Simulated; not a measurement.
Consider the formal hydrolysis of the Nb–N bond: `[CH3][Nb]([NH2])(=[O])[F]` + H₂O → `[CH3][Nb](=[O])([OH])[F]` + NH₃.

Computed with an electronic-structure code on PBE0-D4/def2-TZVP structures; ΔE is electronic, products minus reactants. CCSD(T)/CBS adds triple-zeta CCSD(T) − MP2 to the extrapolated MP2 energy (def2 sets, frozen cores). This one scheme is used for every species. DFT in def2-TZVPP. Elements past krypton have def2 core potentials. For Nb outer-core shells are correlated without core-valence functions, which leaves a few kJ/mol of doubt a bond. One conformer a species, not always the lowest.

**Question.** Is it downhill or uphill in electronic energy at CCSD(T)/CBS, and by how much? (Estimate.)

**Answer.** Computed: Downhill: ΔE = -42.0 kJ/mol.

**Question.** What do these levels give: PBE0-D4, BHLYP-D4, r2SCAN, BHLYP, CCSD(T)/def2-TZVPP, MP2/def2-QZVPP? (Best estimate.)

**Answer.** The calculation gave: PBE0-D4 -45.8, BHLYP-D4 -48.6, r2SCAN -51.6, BHLYP -51.1, CCSD(T)/def2-TZVPP -44.3, MP2/def2-QZVPP -41.4 kJ/mol.

Largest T1 diagnostic among the species: 0.022, so the coupled-cluster value is less sure than usual.

Leaving LDA and LC-ωPBE aside and taking each functional with its dispersion term where it has one, the values, not all of them listed here, spread over 8.2 kJ/mol, from B97M-V to HSE06-D4. In def2-TZVPP, CCSD(T) changes the Hartree–Fock value by +9.8 kJ/mol (the triples alone add +1.0 kJ/mol) and MP2 changes it by +11.2 kJ/mol. At CCSD(T), def2-SVP lies −7.5 kJ/mol from the extrapolated value and def2-TZVPP −2.3 kJ/mol.

Wall-clock times of runs on species here (3 to 10 atoms): PBE0-D4/def2-TZVPP single point (4 runs), 0.2 to 4.6 s each; B97M-V/def2-TZVPP single point (4 runs), 0.55 to 11 s each; PBE0-D4/def2-TZVP relaxation (4 runs), 0.8 to 32 s each; CCSD(T)/def2-TZVPP single point (4 runs), 0.3 s to 5.4 min each. They ran on 2 to 4 threads of various AMD EPYC, Arm Neoverse and Intel Xeon processors (where recorded). Some hosts were shared, and the program was a development build.
